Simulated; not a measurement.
Reactions of `BC(F)[SiH2][SiH3]`.

Program: an electronic-structure code. Geometries: PBE0-D4/def2-TZVP. ΔE: electronic, gas phase. CBS: MP2 limit from def2 TZ/QZ plus the TZ coupled-cluster correction, frozen cores. Functionals use def2-TZVPP. One conformer a species, not always the lowest. Close contacts that the SMILES don't draw, and that count in the energies: F···B 1.87 Å in `B[SiH2]C(B)F`.

```json
{"reaction": "`BC(F)[SiH2][SiH3]` + `BCOCO` → `B[SiH2]C(B)F` + `OCOC[SiH3]`", "ωB97X-V (eV)": "0.47", "PBE-D4 (eV)": "0.43", "r2SCAN-D4 (eV)": "0.45"}
{"reaction": "`BC(F)[SiH2][SiH3]` + `[OH][AlH][SiH3]` → `[BH2][AlH][OH]` + `FC([SiH3])[SiH2][SiH3]`", "ωB97X-V (eV)": "0.70", "PBE-D4 (eV)": "0.90", "r2SCAN-D4 (eV)": "0.85"}
{"reaction": "`BC(F)[SiH2][SiH3]` + `C=C=CCC` → `C=C=C[SiH2][SiH3]` + `BC(F)CC`", "ωB97X-V (eV)": "-0.17", "PBE-D4 (eV)": "-0.03", "r2SCAN-D4 (eV)": "-0.11"}
{"reaction": "`BC(F)[SiH2][SiH3]` + `[SiH3]N[SiH2]Cl` → `BN([SiH3])[SiH2]Cl` + `FC[SiH2][SiH3]`", "ωB97X-V (eV)": "-1.06", "PBE-D4 (eV)": "-0.94", "r2SCAN-D4 (eV)": "-0.97"}
{"reaction": "`BC(F)[SiH2][SiH3]` + `F[SiH](Cl)O[SiH3]` → `B[SiH](Cl)O[SiH3]` + `FC(F)[SiH2][SiH3]`", "ωB97X-V (eV)": "2.54", "PBE-D4 (eV)": "2.53", "r2SCAN-D4 (eV)": "2.68"}
{"reaction": "`BC(F)[SiH2][SiH3]` + `CB(N)S` → `NB(S)[SiH2][SiH3]` + `BC(C)F`", "ωB97X-V (eV)": "0.38", "PBE-D4 (eV)": "0.44", "r2SCAN-D4 (eV)": "0.47"}
{"reaction": "`BC(F)[SiH2][SiH3]` + `FCCF` → `BC(F)[SiH2]F` + `FCC[SiH3]`", "ωB97X-V (eV)": "-2.08", "PBE-D4 (eV)": "-1.82", "r2SCAN-D4 (eV)": "-2.04"}
{"reaction": "`BC(F)[SiH2][SiH3]` → `B[Si](C)(F)[SiH3]`", "ωB97X-V (eV)": "-2.05", "PBE-D4 (eV)": "-1.92", "r2SCAN-D4 (eV)": "-2.05"}
{"reaction": "`BC(F)[SiH2][SiH3]` + `C=C(F)[SiH3]` → `C=C([SiH3])[SiH2][SiH3]` + `BC(F)F`", "ωB97X-V (eV)": "-0.13", "PBE-D4 (eV)": "0.05", "r2SCAN-D4 (eV)": "-0.01"}
{"reaction": "`BC(F)[SiH2][SiH3]` + `B[SiH](N)F` → `B[SiH2][SiH3]` + `B[C@@H](F)[Si@@H](N)F`", "ωB97X-V (eV)": "-0.27", "PBE-D4 (eV)": "-0.23", "r2SCAN-D4 (eV)": "-0.29"}
```

(1) Give the CCSD(T)/CBS values in the same order. (Best estimate.)

Largest T1 diagnostic: 0.014, for `B[SiH2]C(B)F`.

Answers

(1) Computed: 0.46, 0.69, -0.17, -1.08, 2.70, 0.40, -2.19, -2.15, -0.16, -0.26 eV.

Wall times of runs on species here (7 to 15 atoms): PBE-D4/def2-TZVPP single point (29 runs), 0.9 to 3.9 s each on 2 to 4 threads, plus one NVIDIA H100 GPU for 2 of the runs; r2SCAN-D4/def2-TZVPP single point (29 runs), 1.6 to 8 s each on 2 to 4 threads, plus one NVIDIA H100 GPU for 2 of the runs; PBE0-D4/def2-TZVP relaxation (29 runs), 5.5 s to 3.2 min each on 2 to 4 threads, plus one NVIDIA H100 GPU for 2 of the runs; CCSD(T)/def2-TZVPP single point (29 runs), 5.5 s to 9.1 min each on 2 to 4 threads, plus one NVIDIA H100 GPU for 2 of the runs. They ran on various AMD EPYC, Arm Neoverse and Intel Xeon processors (where recorded). Some hosts and some GPUs were shared, and the program was a development build.
